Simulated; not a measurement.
The numbers below are computed, except where a source is named.
Md24+, 77 electrons, occupied as [Xe] 4f14 5d9 (the NIST ground configuration). Level of theory: non-relativistic Kohn-Sham, LB94 model potential, spin-polarised, spherical densities, point nucleus; open shells are filled with parallel spins first (spin-orbit coupling, left out, can overturn this in heavy ions); relativity is left out, which matters for an element this heavy (a radial shooting solver on a logarithmic mesh with Libxc functionals).

Normalised radial functions P(r) = r R(r), r in bohr:

r          5p down
0.0005693   0.0009
0.0008699   0.0021
0.001319    0.0047
0.001999    0.0104
0.003055    0.0231
0.00463     0.0489
0.007019    0.0991
0.01064     0.1879
0.01626     0.3221
0.02465     0.4518
0.03736     0.4326
0.05709     0.0539
0.08654    -0.5367
0.1312     -0.4930
0.1989      0.5634
0.3039      0.7219
0.4606     -0.9284
0.6983     -1.4510
1.067      -0.4576
1.617      -0.0288
2.452      -0.0002

5p down: eigenvalue -819.34 eV, 3 radial nodes at r = 0.0593, 0.163, 0.372 bohr, <r> = 0.638 bohr, 90 % of the charge inside 0.894 bohr.

The run behind this took 0.24 s of wall time on one thread (processor not recorded).
